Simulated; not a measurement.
The astatine ion At73+, 12 electrons, occupied as [Ne] 3s2. All-electron calculation, non-relativistic Kohn-Sham, SCAN, spin-unpolarised, spherical densities, point nucleus; meta-GGA in the generalised Kohn-Sham scheme; relativity is left out, which matters for an element this heavy. Program: a radial shooting solver on a logarithmic mesh with Libxc functionals.

Local quantities along the radius. ELF = 1/(1 + alpha^2) is the electron localisation function; alpha = (tau - tau_W)/tau_unif compares the Pauli kinetic energy density with that of the uniform gas; r v_xc is r times the local exchange-correlation potential (hartree bohr, multiplicative part alone).

r (bohr),ELF,alpha,r v_xc
0.001198,1.000,0.02005,-0.1294
0.001511,1.000,0.02154,-0.1533
0.001905,0.999,0.02359,-0.1823
0.002403,0.999,0.02646,-0.2170
0.003055,0.999,0.03078,-0.2596
0.003852,0.999,0.03705,-0.3073
0.004858,0.998,0.04686,-0.3613
0.006127,0.996,0.06306,-0.4209
0.007788,0.991,0.09296,-0.4870
0.009822,0.978,0.1486,-0.5555
0.01239,0.935,0.2632,-0.6397
0.01562,0.795,0.5080,-0.7831
0.01986,0.499,1.002,-0.5425
0.02504,0.304,1.512,-0.6421
0.03158,0.344,1.380,-0.7134
0.03983,0.591,0.8325,-1.231
0.05063,0.808,0.4871,-0.9992
0.06386,0.868,0.3899,-1.058
0.08053,0.776,0.5374,-1.164
0.1016,0.283,1.593,-0.3932
0.1281,0.088,3.212,-0.6348
0.1628,0.491,1.018,-0.6540
0.2053,0.965,0.1904,-0.6815
0.259,0.998,0.04552,-0.5719
0.3266,1.000,0.01479,-0.2057
0.4151,1.000,0.006306,1.015
0.5236,1.000,0.003855,6.079

On this mesh the ELF has minima near r = 0.028, 0.13 bohr, which separate the shells, and maxima near 0.064 (0.87).

Cost: the run behind this took 0.05 s on one thread of Arm Neoverse V2. The host was shared with other jobs, which can slow a run.
